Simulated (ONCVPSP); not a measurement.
# Pseudopotentials across the periodic table

Generated with ld1.x 7.5 (TM, RRKJ, ultrasoft, PAW), atompaw 4.2 or ONCVPSP 4.0.1. The cutoff is in Ry: for ld1.x and atompaw files where the sum of valence levels is converged to 10 mRy in a Bessel basis, for ONCV files where the hardest occupied wave has 1 mHa per electron of residual kinetic energy. The error is the largest all-electron minus pseudo excitation energy over each file’s own four to seven test configurations (ionisations up to +4, promotions, holes and added fractions of an electron), all of which were solved. The labels leave out finer settings (local radius, basis sizes, second energies), which also bear on the numbers. Spin-polarised tests are not counted. The rows are a selection from randomly drawn settings: files with unsolved tests, undetermined cutoffs or missed reference levels are left out.

A true bound ghost makes a file unfit for plane-wave use even where its test errors are small: the radial tests pick states by their node count and pass the ghost by.

```tsv
element	potential	cutoff (Ry)	largest error (meV)	bound ghosts
Li	ONCV, PBE, fully relativistic, rc 1.25/4.00 (sp), local smoothed, core correction no, reference 1s2 2s0.75 2p0.25, qcut 7.7/2.4, projectors 2/1	54	+1546	none
O	ONCV, PBEsol, non-relativistic, rc 0.90/1.20/1.10 (spd), local smoothed, core correction yes, reference 2s2 2p4, qcut 6.3/13.7/8.1, projectors 2/2/2	248	+238	none
Sc	ONCV, PBE, scalar-relativistic, rc 1.45/1.65/1.70 (spd), local smoothed, core correction yes, reference 3s2 3p6 3d1 4s1.5, qcut 6.5/10.6/7.6, projectors 3/2/3	48	-1.5	none
Ge	ONCV, PBEsol, fully relativistic, rc 1.25/1.10/0.75/1.10 (spdf), local smoothed, core correction yes, reference 3s2 3p6 3d10 4s2 4p0.5, qcut 11.4/13.2/19.4/11, projectors 2/2/1/3	332	+0.7	none
Rb	ONCV, PBE, scalar-relativistic, rc 1.90/1.85/2.00/1.90 (spdf), local smoothed, core correction yes, reference 4s2 4p6 5s1, qcut 2.9/4.8/5.7/5.2, projectors 2/2/2/2	106	-5.3	none
Ho	ONCV, LDA (Perdew-Zunger), non-relativistic, rc 2.25/1.60/2.05 (spd), local smoothed, core correction yes, reference 5s2 5p6, qcut 4.9/6.2/4.8, projectors 2/2/1	32	+118	none
At	ONCV, PBE, scalar-relativistic, rc 1.80/2.20/2.30 (spd), local smoothed, core correction no, reference 6s2 6p4.5, qcut 3/4/4.9, projectors 1/2/2	61	-24	s, p, d
Th	ONCV, PBE, scalar-relativistic, rc 2.90/1.85/4.00/4.20 (spdf), local smoothed, core correction no, reference 6s2 6p6 6d3 7s1, qcut 3.5/4.7/4.4/2.6, projectors 2/2/2/2	24	-7.2	s
```

Question: Fill in the row for Ru: ONCV, BLYP, scalar-relativistic, rc 2.85/2.20/1.30 (spd), local smoothed, core correction yes, reference 4d7 5s1, qcut 2.3/3.6/7.6, projectors 2/2/2.

Answer: cutoff 52 Ry, largest error -359 meV, bound ghosts: s, p.

Cost: 9 timed runs behind this needed 2.7 to 9.4 s of wall time each (median 4.2 s), on one thread (processor not recorded).
